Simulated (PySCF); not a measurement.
BiBr₂ (SMILES [Br][Bi][Br]), doublet, geometry from GFN2-xTB (such geometries of metal compounds can be far from the true shape) (the spin is typed, not shown lowest) (core potentials on Bi).

PySCF was given this input:
```python
from pyscf import gto, scf, dft

mol = gto.Mole()
mol.atom = '''
    Bi    0.687662    0.361527    0.230007
    Br   -1.163655    1.022137   -1.511829
    Br   -0.467088   -1.879472    0.966383
'''
mol.basis = 'def2-svp'
mol.ecp = {'Bi': 'def2-svp'}
mol.charge = 0
mol.spin = 1
mol.verbose = 4
mol.build()

mf = dft.UKS(mol)
mf.xc = 'b3lyp'
mf.kernel()
mf.analyze()
```

Problem. What is the computed nuclear repulsion energy (PySCF with B3LYP/def2-SVP)?

Solution. 491.5127 Eh

Problem. Estimate the <S^2> that B3LYP/def2-SVP returns for this input.

Solution. 0.752

Problem. Estimate the number of basis functions that B3LYP/def2-SVP returns for this input.

Solution. 90

Problem. Estimate the HOMO energy that B3LYP/def2-SVP returns for this input.

Solution. -5.85 eV

These values belong to the state on which the SCF converged, which isn't shown to be the lowest.
